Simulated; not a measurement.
Species: the bohrium ion Bh+. Configuration: [Rn] 5f14 6d4 7s2 (the NIST ground configuration). All-electron calculation, Dirac Kohn-Sham, PBE, spin-unpolarised, spherical densities, point nucleus; open shells are shared between the two j in proportion to 2j + 1. Program: a radial shooting solver on a logarithmic mesh with Libxc functionals.

Unscreened Slater integrals over Kohn-Sham orbitals (hartree). Large and small components are both included.

| integral | value |
|---|---|
| F0(6d5/2,6d5/2) | 0.42789 |
| F2(6d5/2,6d5/2) | 0.22396 |
| F4(6d5/2,6d5/2) | 0.14805 |
| F0(6d5/2,6d3/2) | 0.44266 |
| F2(6d5/2,6d3/2) | 0.23127 |
| G2(6d5/2,6d3/2) | 0.23025 |
| G4(6d5/2,6d3/2) | 0.15248 |
| F0(6d5/2,7s1/2) | 0.36844 |
| G2(6d5/2,7s1/2) | 0.14640 |
| F0(6d5/2,5f7/2) | 0.54321 |
| F2(6d5/2,5f7/2) | 0.15217 |
| F4(6d5/2,5f7/2) | 0.074415 |
| G1(6d5/2,5f7/2) | 0.057911 |
| G3(6d5/2,5f7/2) | 0.048956 |
| G5(6d5/2,5f7/2) | 0.038541 |
| F0(6d3/2,6d3/2) | 0.45929 |
| F2(6d3/2,6d3/2) | 0.24123 |
| F0(6d3/2,7s1/2) | 0.37648 |
| G2(6d3/2,7s1/2) | 0.13360 |
| F0(6d3/2,5f7/2) | 0.57778 |
| F2(6d3/2,5f7/2) | 0.17412 |
| G3(6d3/2,5f7/2) | 0.060795 |
| G5(6d3/2,5f7/2) | 0.047437 |
| F0(7s1/2,7s1/2) | 0.33536 |
| F0(7s1/2,5f7/2) | 0.42683 |
| G3(7s1/2,5f7/2) | 0.019573 |
| F0(5f7/2,5f7/2) | 1.0738 |
| F2(5f7/2,5f7/2) | 0.54165 |
| F4(5f7/2,5f7/2) | 0.35822 |
| F6(5f7/2,5f7/2) | 0.26498 |

Time and hardware: the calculation behind this took 0.26 s of wall time on one thread (processor not recorded).
